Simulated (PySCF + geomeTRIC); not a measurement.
A geometry relaxed with PySCF + geomeTRIC with PBE0-D4/def2-TZVP, charge 0, multiplicity 2:

```xyz
8

C     -1.2120     0.2063    -0.0754
C     -0.0213    -0.4319     0.1962
C      1.2273     0.0919    -0.0599
H     -1.2250     1.1938    -0.5233
H     -2.1647    -0.2552     0.1482
H     -0.0705    -1.4212     0.6458
H      1.3383     1.0736    -0.5069
H      2.1298    -0.4566     0.1754
```

Problem. Write the SMILES and the bond lengths and angles.

Solution. `[CH2]C=C`
Bonded distances (Å): C1–C2 1.378, C1–H4 1.084, C1–H5 1.082, C2–C3 1.378, C2–H6 1.088, C3–H7 1.084, C3–H8 1.082. Angles (°): C2–C1–H4 120.9, C2–C1–H5 121.5, H4–C1–H5 117.6, C1–C2–C3 124.8, C1–C2–H6 117.6, C3–C2–H6 117.6, C2–C3–H7 120.9, C2–C3–H8 121.5, H7–C3–H8 117.6.
